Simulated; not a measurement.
Reactions of `[CH3][AlH][SH]`.

Gas-phase electronic energies from the program, PBE0-D4/def2-TZVP geometries. CCSD(T)/CBS adds triple-zeta CCSD(T) − MP2 to the extrapolated MP2 energy (def2 sets, frozen cores). This one scheme is used for every species. DFT in def2-TZVPP. For Br outer-core shells are correlated without core-valence functions, which leaves a few kJ/mol of doubt a bond. Scalar relativity is left out up to krypton. Each species was taken in one conformer, which may not be the lowest. Close contacts that the SMILES don't draw, and that count in the energies: Br···Al 2.67 Å in `[CH3][AlH][SiH2]Br`.

```
                                                                               reaction  PBE0-D4 (kJ/mol)  ωB97X-V (kJ/mol)  CCSD(T)/CBS(def2) (kJ/mol)
               `[CH3][AlH][SH]` + `[SiH3]C[SiH2]Br` → `[CH3][AlH][SiH2]Br` + `[SiH3]CS`               172               182                         185
                           `[CH3][AlH][SH]` + `O[SiH2]O` → `[CH3][AlH][O][SiH2]O` + H₂S               -33               -42                         -42
              `[CH3][AlH][SH]` + `SB1OC[SiH2]1` → `[CH3][Al]([SH])[SH]` + `B1OC[SiH2]1`               -36               -38                         -43
                    `[CH3][AlH][SH]` + `OC[SiH2]F` → `[CH3][Al]([OH])[SH]` + `C[SiH2]F`              -251              -252                        -263
                 `[CH3][AlH][SH]` + `BC(=C)C[SiH3]` → `B[C](=C)[AlH][CH3]` + `[SiH3]CS`               146               142                         144
`[CH3][AlH][SH]` + `[CH3][AlH][NH]C[SiH3]` → `[SiH3]C[NH][AlH][SH]` + `[CH3][AlH][CH3]`                13                13                          12
                                     `[CH3][AlH][SH]` + `NCF` → `FC[NH][AlH][SH]` + CH₄               -83               -87                         -90
```

Largest T1 diagnostic: 0.016, for `B1OC[SiH2]1`.

Wall-clock times of runs on species here (3 to 15 atoms): PBE0-D4/def2-TZVPP single point (21 runs), 0.25 to 6 s each on 2 to 4 threads; wB97X-V/def2-TZVPP single point (21 runs), 0.45 to 16 s each on 2 to 4 threads; CCSD(T)/def2-TZVPP single point (21 runs), 0.3 s to 4.8 min each on 2 to 4 threads, plus one NVIDIA H100 GPU for 2 of the runs; PBE0-D4/def2-TZVP vibrational analysis (14 runs), 1.7 s to 3.2 min each on 2 to 4 threads. They ran on various AMD EPYC, Arm Neoverse and Intel Xeon processors (where recorded). Some hosts and some GPUs were shared with other jobs. The program was a development build.
